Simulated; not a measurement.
Wavefunction ladder for CH₈OSiSn, SMILES `[SiH3]O[CH2][SnH3]`

Z-matrix (Å, degrees):
```
Si
O 1 1.645
H 1 1.480 2 106.3
H 1 1.490 2 110.3 3 120.3
H 1 1.489 2 111.1 3 -120.1
C 2 1.414 1 122.5 3 -176.9
Sn 6 2.172 2 111.1 1 -101.0
H 6 1.097 2 112.1 1 21.9
H 6 1.093 2 108.3 1 139.9
H 7 1.711 6 109.9 2 177.2
H 7 1.707 6 109.3 2 57.0
H 7 1.706 6 109.1 2 -62.7
```

Total charge 0; spin multiplicity 1. Correlated methods include outer-core shells of Sn, which these sets cover unevenly. Sn takes the def2 core potential. The geometry is a stationary point of PBE0-D4/def2-TZVP. It is one conformer, not always the lowest. Frozen core, restricted reference, the Gaussian-basis code of the program.

| basis | HF (Eh) | MP2 corr. |
| --- | --- | --- |
| def2-SVP | -619.46224 | -0.54849 |
| def2-TZVPP | -619.72000 | -0.87844 |
| def2-QZVPP | -619.73693 | -1.12996 |

Problem. Estimate the CCSD correlation energy and the (T) correction in each basis where they were run (hartree).

Solution. 
| basis | CCSD corr. | (T) |
| --- | --- | --- |
| def2-SVP | -0.60862 | -0.01567 |
| def2-TZVPP | -0.92007 | -0.03017 |

Wall times of runs on this molecule (12 atoms): PBE0-D4/def2-SVP single point, 1 s; PBE0-D4/def2-QZVPP single point, 6.5 s; MP2/def2-QZVPP single point, 18 s; PBE0-D4/def2-TZVP vibrational analysis, 2.1 min. They ran on 4 threads of Intel Xeon Platinum 8488C. The hosts were shared, and the program was a development build.
